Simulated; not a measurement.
At80+, 5 electrons, occupied as [He] 2s2 3s1 (not the ground configuration).

Calculated with a radial shooting solver on a logarithmic mesh with Libxc functionals: scalar-relativistic Kohn-Sham, SCAN, spin-unpolarised, spherical densities, finite nucleus; meta-GGA in the generalised Kohn-Sham scheme; Fermi nuclear charge, rms radius 5.5391 fm.

Energy parts (eV):
part                      energy
total                 -283765.89
kinetic                354940.79
electron-nucleus      -643857.23
Hartree                  7497.81
exchange-correlation    -2347.26

Orbitals (lengths in bohr, moments of r in powers of bohr; <r^-3> diverges for s and p1/2; r(max) is where P^2 peaks; r(90%) holds 90 % of the orbital's charge):
orbital	occ.	eigenvalue (eV)	r(max)	<r^-3>	r(90%)	<r>
1s	2	-106483.2	0.009287	-	0.0280	0.01523
2s	2	-26460.11	0.05306	-	0.0960	0.06199
3s	1	-11207.11	0.1398	-	0.212	0.1462

The highest occupied level is 3s at -11207.1 eV. The electron density at the nucleus is 3.789e+06 e/bohr^3 (large components only). Summed over all electrons, <r^2> = 0.03413 bohr^2, which gives a Langevin (diamagnetic) susceptibility term of -0.027 x 10^-6 cm^3/mol.

Empty levels of this run are not shown, since the potential may be unsettled where no density lies.

Timing: the run behind this took 0.08 s on one thread of Arm Neoverse N1. The host was shared with other jobs.
